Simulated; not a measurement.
Coulomb parameter of the 5f shell of the einsteinium ion Es+ in the model configuration [Rn] 5f11 7s1, as a second difference U = [E(n + 1) + E(n - 1) - 2 E(n)] / (1)^2 with all orbitals relaxed. "Bare": the charge of the atom changes with n. "Screened": the 7s shell takes up the change at fixed total charge, which measures U(5f,5f) + U(7s,7s) - 2 U(5f,7s). Calculated with a radial shooting solver on a logarithmic mesh with Libxc functionals: scalar-relativistic Kohn-Sham, BLYP, spin-unpolarised, spherical densities, point nucleus.

case,configuration,E - E(n) (eV)
start,[Rn] 5f11 7s1,0.000
bare +1,[Rn] 5f12 7s1,-5.298
bare -1,[Rn] 5f10 7s1,17.807
screened +1,[Rn] 5f12,0.255
screened -1,[Rn] 5f10 7s2,3.683

U(bare) = 12.509 eV, U(screened by 7s) = 3.937 eV, against the Slater integral F0(5f,5f) = 21.676 eV with frozen orbitals.

Time and hardware: 5 timed runs behind this took 0.2 to 1.2 s of wall time each (median 0.21 s), on one thread (processor not recorded).
